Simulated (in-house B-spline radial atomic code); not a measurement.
Inner levels of fermium as electrons are removed. A shift is the extra binding of the orbital against the neutral atom ([Rn] 5f12 7s2). The density at the nucleus is averaged over the nuclear charge. Computed with a radial B-spline atomic code at the basis-set limit: Dirac-Hartree-Fock, average of the configuration, finite nuclei.

```json
{"ion": "Fm15+", "configuration": "[Xe] 4f14 5d10 5f5 6s2", "shift of 3d5/2 (eV)": "295.76", "shift of 4d5/2 (eV)": "292.23", "shift of 5s1/2 (eV)": "285.45", "radius of 3d5/2 (bohr)": "0.12706", "radius of 4d5/2 (bohr)": "0.31788", "radius of 5s1/2 (bohr)": "0.56635", "Σ<r²> (bohr²)": "19.726", "change of density at nucleus (bohr⁻³)": "2706.5"}
{"ion": "Fm16+", "configuration": "[Xe] 4f14 5d10 5f4 6s2", "shift of 3d5/2 (eV)": "?", "shift of 4d5/2 (eV)": "?", "shift of 5s1/2 (eV)": "?", "radius of 3d5/2 (bohr)": "?", "radius of 4d5/2 (bohr)": "?", "radius of 5s1/2 (bohr)": "?", "Σ<r²> (bohr²)": "?", "change of density at nucleus (bohr⁻³)": "?"}
{"ion": "Fm17+", "configuration": "[Xe] 4f14 5d10 5f3 6s2", "shift of 3d5/2 (eV)": "?", "shift of 4d5/2 (eV)": "?", "shift of 5s1/2 (eV)": "?", "radius of 3d5/2 (bohr)": "?", "radius of 4d5/2 (bohr)": "?", "radius of 5s1/2 (bohr)": "?", "Σ<r²> (bohr²)": "?", "change of density at nucleus (bohr⁻³)": "?"}
{"ion": "Fm18+", "configuration": "[Xe] 4f14 5d10 5f2 6s2", "shift of 3d5/2 (eV)": "392.31", "shift of 4d5/2 (eV)": "385.85", "shift of 5s1/2 (eV)": "373.92", "radius of 3d5/2 (bohr)": "0.12705", "radius of 4d5/2 (bohr)": "0.31741", "radius of 5s1/2 (bohr)": "0.56249", "Σ<r²> (bohr²)": "16.574", "change of density at nucleus (bohr⁻³)": "4269.3"}
{"ion": "Fm19+", "configuration": "[Xe] 4f14 5d10 5f1 6s2", "shift of 3d5/2 (eV)": "426.49", "shift of 4d5/2 (eV)": "418.81", "shift of 5s1/2 (eV)": "404.78", "radius of 3d5/2 (bohr)": "0.12704", "radius of 4d5/2 (bohr)": "0.31722", "radius of 5s1/2 (bohr)": "0.56105", "Σ<r²> (bohr²)": "15.637", "change of density at nucleus (bohr⁻³)": "4838.5"}
{"ion": "Fm20+", "configuration": "[Xe] 4f14 5d10 6s2", "shift of 3d5/2 (eV)": "461.63", "shift of 4d5/2 (eV)": "452.62", "shift of 5s1/2 (eV)": "436.29", "radius of 3d5/2 (bohr)": "0.12703", "radius of 4d5/2 (bohr)": "0.31701", "radius of 5s1/2 (bohr)": "0.55955", "Σ<r²> (bohr²)": "14.749", "change of density at nucleus (bohr⁻³)": "5431.5"}
{"ion": "Fm21+", "configuration": "[Xe] 4f14 5d10 6s1", "shift of 3d5/2 (eV)": "490.4", "shift of 4d5/2 (eV)": "480.55", "shift of 5s1/2 (eV)": "462.29", "radius of 3d5/2 (bohr)": "0.12703", "radius of 4d5/2 (bohr)": "0.31688", "radius of 5s1/2 (bohr)": "0.55988", "Σ<r²> (bohr²)": "13.496", "change of density at nucleus (bohr⁻³)": "723.4"}
{"ion": "Fm22+", "configuration": "[Xe] 4f14 5d10", "shift of 3d5/2 (eV)": "519.64", "shift of 4d5/2 (eV)": "508.91", "shift of 5s1/2 (eV)": "488.64", "radius of 3d5/2 (bohr)": "0.12702", "radius of 4d5/2 (bohr)": "0.31676", "radius of 5s1/2 (bohr)": "0.55941", "Σ<r²> (bohr²)": "12.281", "change of density at nucleus (bohr⁻³)": "-4201.2"}
{"ion": "Fm23+", "configuration": "[Xe] 4f14 5d9", "shift of 3d5/2 (eV)": "560.38", "shift of 4d5/2 (eV)": "547.31", "shift of 5s1/2 (eV)": "523.05", "radius of 3d5/2 (bohr)": "0.12701", "radius of 4d5/2 (bohr)": "0.31691", "radius of 5s1/2 (bohr)": "0.55725", "Σ<r²> (bohr²)": "11.634", "change of density at nucleus (bohr⁻³)": "-3647.6"}
{"ion": "Fm24+", "configuration": "[Xe] 4f14 5d8", "shift of 3d5/2 (eV)": "601.82", "shift of 4d5/2 (eV)": "586.28", "shift of 5s1/2 (eV)": "557.88", "radius of 3d5/2 (bohr)": "0.12699", "radius of 4d5/2 (bohr)": "0.31664", "radius of 5s1/2 (bohr)": "0.55508", "Σ<r²> (bohr²)": "11.007", "change of density at nucleus (bohr⁻³)": "-3074.1"}
{"ion": "Fm25+", "configuration": "[Xe] 4f14 5d7", "shift of 3d5/2 (eV)": "643.96", "shift of 4d5/2 (eV)": "625.82", "shift of 5s1/2 (eV)": "593.12", "radius of 3d5/2 (bohr)": "0.12698", "radius of 4d5/2 (bohr)": "0.31636", "radius of 5s1/2 (bohr)": "0.5529", "Σ<r²> (bohr²)": "10.399", "change of density at nucleus (bohr⁻³)": "-2480.7"}
{"ion": "Fm26+", "configuration": "[Xe] 4f14 5d6", "shift of 3d5/2 (eV)": "686.79", "shift of 4d5/2 (eV)": "665.92", "shift of 5s1/2 (eV)": "628.75", "radius of 3d5/2 (bohr)": "0.12696", "radius of 4d5/2 (bohr)": "0.31606", "radius of 5s1/2 (bohr)": "0.55072", "Σ<r²> (bohr²)": "9.8098", "change of density at nucleus (bohr⁻³)": "-1867.6"}
{"ion": "Fm27+", "configuration": "[Xe] 4f14 5d5", "shift of 3d5/2 (eV)": "?", "shift of 4d5/2 (eV)": "?", "shift of 5s1/2 (eV)": "?", "radius of 3d5/2 (bohr)": "?", "radius of 4d5/2 (bohr)": "?", "radius of 5s1/2 (bohr)": "?", "Σ<r²> (bohr²)": "?", "change of density at nucleus (bohr⁻³)": "?"}
{"ion": "Fm28+", "configuration": "[Xe] 4f14 5d4", "shift of 3d5/2 (eV)": "774.52", "shift of 4d5/2 (eV)": "747.76", "shift of 5s1/2 (eV)": "701.2", "radius of 3d5/2 (bohr)": "0.12692", "radius of 4d5/2 (bohr)": "0.31544", "radius of 5s1/2 (bohr)": "0.54635", "Σ<r²> (bohr²)": "8.6822", "change of density at nucleus (bohr⁻³)": "-582.1"}
{"ion": "Fm29+", "configuration": "[Xe] 4f14 5d3", "shift of 3d5/2 (eV)": "819.4", "shift of 4d5/2 (eV)": "789.5", "shift of 5s1/2 (eV)": "738.01", "radius of 3d5/2 (bohr)": "0.1269", "radius of 4d5/2 (bohr)": "0.3151", "radius of 5s1/2 (bohr)": "0.54415", "Σ<r²> (bohr²)": "8.1425", "change of density at nucleus (bohr⁻³)": "90"}
{"ion": "Fm30+", "configuration": "[Xe] 4f14 5d2", "shift of 3d5/2 (eV)": "864.95", "shift of 4d5/2 (eV)": "831.77", "shift of 5s1/2 (eV)": "775.19", "radius of 3d5/2 (bohr)": "0.12688", "radius of 4d5/2 (bohr)": "0.31475", "radius of 5s1/2 (bohr)": "0.54196", "Σ<r²> (bohr²)": "7.6179", "change of density at nucleus (bohr⁻³)": "782"}
```

(1) Fill in the row of Fm16+.

(2) Fill in the row of Fm17+.

(3) Fill in the row of Fm27+.

Answers

(1) shift of 3d5/2 (eV): 326.93; shift of 4d5/2 (eV): 322.54; shift of 5s1/2 (eV): 314.23; radius of 3d5/2 (bohr): 0.12706; radius of 4d5/2 (bohr): 0.31774; radius of 5s1/2 (bohr): 0.56515; Σ<r²> (bohr²): 18.612; change of density at nucleus (bohr⁻³): 3203.1.

(2) shift of 3d5/2 (eV): 359.12; shift of 4d5/2 (eV): 353.76; shift of 5s1/2 (eV): 343.73; radius of 3d5/2 (bohr): 0.12705; radius of 4d5/2 (bohr): 0.31758; radius of 5s1/2 (bohr): 0.56386; Σ<r²> (bohr²): 17.564; change of density at nucleus (bohr⁻³): 3724.1.

(3) shift of 3d5/2 (eV): 730.31; shift of 4d5/2 (eV): 706.56; shift of 5s1/2 (eV): 664.78; radius of 3d5/2 (bohr): 0.12694; radius of 4d5/2 (bohr): 0.31576; radius of 5s1/2 (bohr): 0.54853; Σ<r²> (bohr²): 9.2378; change of density at nucleus (bohr⁻³): -1234.7.

Run times: 17 timed runs behind this took 0.77 to 2.6 s of wall time each (median 1.2 s), on one thread (processor not recorded).
